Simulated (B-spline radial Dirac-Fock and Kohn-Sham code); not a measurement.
## Relativistic shifts of the levels of Np⁸⁶⁺

System: Np⁸⁶⁺ in the configuration [He] 2s2 2p3.

Both columns are ΔSCF binding energies of the configuration average from a radial finite-basis atomic code: non-relativistic Hartree-Fock with a point nucleus, and Dirac-Fock with a finite nucleus and the Coulomb interaction alone, averaged over the two j levels with weights 2j+1.

```tsv
shell	Hartree-Fock (eV)	Dirac-Fock (eV)	shift (eV)	shift (%)
1s	113377.2	130234.0	+16856.79	+14.87
2s	26955.5	32057.1	+5101.56	+18.93
2p	26656.9	28719.5	+2062.62	+7.74
```

Relativity binds 1s, 2s, 2p more strongly, among those listed most of all 2s in relative terms.

Values without a named source are computed, but for edge energies of neutral atoms, which are taken from tables.
